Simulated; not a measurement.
Consider the formal exchange of groups at the Al–Se bond: `[CH3][Al]([OH])[SeH]` + CH₄ → `[CH3][Al]([CH3])[OH]` + H₂Se.

Gas-phase electronic energies from the program, PBE0-D4/def2-TZVP geometries. CCSD(T)/CBS is the MP2 limit (def2-TZVPP, def2-QZVPP) plus CCSD(T) − MP2 in def2-TZVPP, frozen cores. This one scheme is used for every species. Functionals use def2-TZVPP. For Se outer-core shells are correlated without core-valence functions, which leaves a few kJ/mol of doubt a bond. Scalar relativity is left out up to krypton. One conformer a species, not always the lowest.

**Question.** Is it downhill or uphill in electronic energy at CCSD(T)/CBS, and by how much? (Best estimate.)

**Answer.** The program gave: Uphill: ΔE = +132.7 kJ/mol.

**Question.** What do these levels give: BHLYP-D4, HF/def2-SVP, CCSD/def2-SVP, HF/def2-TZVPP, MP2/CBS(def2), CCSD/CBS(def2)? (An estimate is asked.)

**Answer.** Computed: BHLYP-D4 135.3, HF/def2-SVP 136.3, CCSD/def2-SVP 129.5, HF/def2-TZVPP 138.2, MP2/CBS(def2) 138.1, CCSD/CBS(def2) 132.5 kJ/mol.

Largest T1 diagnostic among the species: 0.011.

Leaving LDA and LC-ωPBE aside and taking each functional with its dispersion term where it has one, the values, not all of them listed here, spread over 8.8 kJ/mol, from BLYP-D4 to BHLYP-D4. LDA lies −3.6 kJ/mol from PBE without D4. From BLYP to BHLYP (50 % exact exchange), in def2-TZVPP and without D4, ΔE moves by +7.6 kJ/mol. At CCSD(T), def2-SVP lies −3.1 kJ/mol from the extrapolated value and def2-TZVPP −2.5 kJ/mol.

Wall times of runs on species here (3 to 11 atoms): BLYP-D4/def2-TZVPP single point (4 runs), 0.25 to 4.6 s each; PBE0-D4/def2-TZVPP single point (4 runs), 0.25 to 6.5 s each; PBE0-D4/def2-TZVP relaxation (4 runs), 0.85 s to 1.9 min each; CCSD(T)/def2-TZVPP single point (4 runs), 0.55 s to 3.5 min each. They ran on 2 to 4 threads of AMD EPYC 7R13 or Arm Neoverse V1 (where recorded). Some hosts were shared with other jobs. The program was a development build.
